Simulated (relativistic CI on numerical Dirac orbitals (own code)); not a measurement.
## Bh LX: sensitivity of the levels to the model

Base calculation: Dirac-Coulomb-Breit CI, KLI orbitals optimised for each configuration, a model potential for QED, unscaled Slater integrals.

Configurations in the expansion (outside the closed core [Ar] 3d10): 4s2 4p6 4d10 4f2, 4s2 4p6 4d9 4f3, 4s2 4p5 4d10 4f3, 4s2 4p6 4d10 4f 5s, 4s2 4p6 4d10 4f 5p, 4s2 4p6 4d10 5s2, 4s 4p6 4d10 4f3, 4s2 4p6 4d9 4f2 5s, 4s2 4p6 4d10 5s 5p, 4s2 4p6 4d10 4f 5d, 4s2 4p6 4d9 4f 5s2, 4s2 4p6 4d9 4f2 5p, 4s2 4p6 4d10 5s 5d, 4s2 4p6 4d10 5p2, 4s2 4p6 4d10 4f 5f, 4p6 4d10 4f4. Levels of other configurations are missing.

Variants: (1) P86 correlation estimate; (2) non-relativistic limit; (3) only the first 3 configurations. Shifts of the energy above 4s2 4p6 4d10 4f2 3H_4, in cm⁻¹, for the lowest level and the first level of each name with at least 55 % of one term (blank where a level changes its place among those of its configuration and J or its character, or is not in the variant):

```tsv
Level	Base	Δ(1)	Δ(2)	Δ(3)
4s2 4p6 4d10 4f2 3H_4	0	0	0	0
4s2 4p6 4d10 4f2 3F_2	50000	+1	-24154	+81
4s2 4p6 4d10 4f2 3P_0	181755	+2	-59657	+600
4s2 4p6 4d10 4f2 3H_5	280633	0	-280633	-33
4s2 4p6 4d10 4f2 3F_3	309458	0	-283612	0
4s2 4p6 4d10 4f2 1I_6	368319	+1		+61
4s2 4p6 4d10 4f2 3P_1	409759	+2	-287661	+158
4s2 4p6 4d10 4f2 3H_6	591945	0		-7
4s2 4p6 4d10 4f2 3F_4	598764	0		+11
4s2 4p6 4d10 4f2 1S_0	804478	+2	-514475	+932
4s2 4p6 4d9 4f3 5G°_2	2980600	+1682	-142699	+401
```

At this charge energies of transitions that change n are usually good to better than 1 %, and those within a shell (Δn = 0) to a few per cent.

Ionisation energy from the two ground configurations alone: base 3663.98 eV; P86 correlation estimate 3666.23 eV.

LS names give the leading component of a level, which can be under half, so a name can repeat, a term be missing and a line seem to break the LS rules.

Timing: 4 timed runs behind this needed 0.49 to 1.9 s of wall time each, on one thread (processor not recorded).
